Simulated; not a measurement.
Si2C2, relaxed as a singlet with RKS PBE-D4/def2-TZVP, starting from the GFN1-xTB geometry. Force threshold 0.02 eV/Å.

The structure comes from a short search, and lower isomers may exist.

Start:

```xyz
4

Si    1.549   -0.013    0.740
Si   -1.550    0.014   -0.739
C    -0.255   -0.440    0.526
C     0.255    0.439   -0.527
```

Q: Estimate the energy that the relaxation releases and the steps that it takes.

A: 0.4 kcal/mol, in 3 steps; 1.5 s on 4 threads of Arm Neoverse V2 on a shared host. No frequencies were taken in this run, so the end may be a saddle point.

Q: Does the start keep its bonding and symmetry?

A: By distances, no bond broke or formed. The bond that changes most is Si1–C4, from 1.87 to 1.85 Å (atoms count from 1). Point group D2h at the start, D2h at the end, both within 0.05 Å.

Q: Predict the relaxed structure.

A: 
| atom | x (Å) | y (Å) | z (Å) |
| --- | --- | --- | --- |
| Si1 | 1.532 | -0.014 | 0.731 |
| Si2 | -1.532 | 0.013 | -0.732 |
| C3 | -0.252 | -0.434 | 0.521 |
| C4 | 0.252 | 0.435 | -0.520 |
Bond lengths: 4 × C–Si 1.85 Å; 1 × C–C 1.45 Å.
